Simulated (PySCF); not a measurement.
Cl2GaH4N, neutral, multiplicity 1.

```xyz
8

Ga     0.5368    -0.1034     0.0000
H      2.0554    -0.4467     0.0000
Cl    -0.3731     0.6923     1.8226
Cl    -0.3731     0.6923    -1.8226
N     -0.5369    -1.9043     0.0000
H     -1.1348    -1.8969     0.8288
H      0.0150    -2.7622     0.0000
H     -1.1348    -1.8969    -0.8288
```
Charge 0, spin multiplicity 1.

Geometry optimised at PBE0-D3(BJ)/def2-SVP. The structure was generated by enumeration; whether it is a known compound was not checked.

All values below come from PBE0/pcSseg-1 (PySCF). Non-relativistic, no solvent.

Computed absolute GIAO shielding of each atom: isotropic value and principal components (ppm):
```csv
atom,σ(iso),σ11,σ22,σ33,span
Ga1,1471.6,1270.9,1524.7,1619.2,348.3
H2,26.3,19.8,20.4,38.8,19.0
Cl3,935.6,833.0,938.3,1035.4,202.4
Cl4,935.6,833.0,938.3,1035.4,202.4
N5,215.9,194.9,221.2,231.6,36.6
H6,29.0,21.9,27.7,37.4,15.5
H7,28.9,22.8,23.9,40.0,17.2
H8,29.0,21.9,27.7,37.4,15.5
```
